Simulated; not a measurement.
Reactions of CH5NSZn, SMILES `C[S][Zn][NH2]`.

Computed with an electronic-structure code on PBE0-D4/def2-TZVP structures; ΔE is electronic, products minus reactants. CBS: MP2 limit from def2 TZ/QZ plus the TZ coupled-cluster correction, frozen cores. This one scheme is used for every species. Functionals use def2-TZVPP. Triplets are unrestricted, without spin–orbit coupling. Scalar relativity is left out up to krypton. One conformer a species, not always the lowest.

| reaction | PBE-D4 (kcal/mol) | r2SCAN-D4 (kcal/mol) | CCSD(T)/CBS(def2) (kcal/mol) |
| --- | --- | --- | --- |
| `C[S][Zn][NH2]` + NH₃ → `[NH2][Zn][NH2]` + CH₃SH | 16.9 | 17.1 | 16.8 |
| `C[S][Zn][NH2]` + `FC[O][ZnH]` → `[NH2][Zn][O]CF` + `C[S][ZnH]` | 2.8 | 2.8 | 2.4 |
| `C[S][Zn][NH2]` + H₂S → `C[S][Zn][SH]` + NH₃ | -19.8 | -20.2 | -20.1 |
| `C[S][Zn][NH2]` + `O=CF` → `C[S][Zn][F]` + `NC=O` | -21.5 | -22.1 | -21.8 |
| `C[S][Zn][NH2]` + H₂ → `C[S][ZnH]` + NH₃ | -1.6 | -1.3 | -0.3 |
| `C[S][Zn][NH2]` + silanol → `[NH2][Zn][O][SiH3]` + CH₃SH | 6.9 | 5.6 | 4.8 |
| `C[S][Zn][NH2]` + H–F → `C[S][Zn][F]` + NH₃ | -13.5 | -14.6 | -13.7 |
| `C[S][Zn][NH2]` + `C[Si](F)(F)Cl` → `[CH3][Zn][NH2]` + `CS[Si](F)(F)Cl` | 11.0 | 12.3 | 13.0 |
| `C[S][Zn][NH2]` → `[CH2]` (triplet) + `[NH2][Zn][SH]` | 100.1 | 92.5 | 97.6 |
| `C[S][Zn][NH2]` + CH₃SH → `C[S][Zn][S]C` + NH₃ | -17.2 | -17.2 | -17.1 |

Largest T1 diagnostic: 0.016, for `NC=O`.

Wall-clock times of runs on species here: PBE0-D4/def2-TZVP vibrational analysis (21 runs), 0.15 s to 2.7 min each. They ran on 2 to 4 threads of various AMD EPYC, Arm Neoverse and Intel Xeon processors (where recorded), plus one NVIDIA H100 GPU for 2 of the runs. Some shared hosts and GPUs; development build.
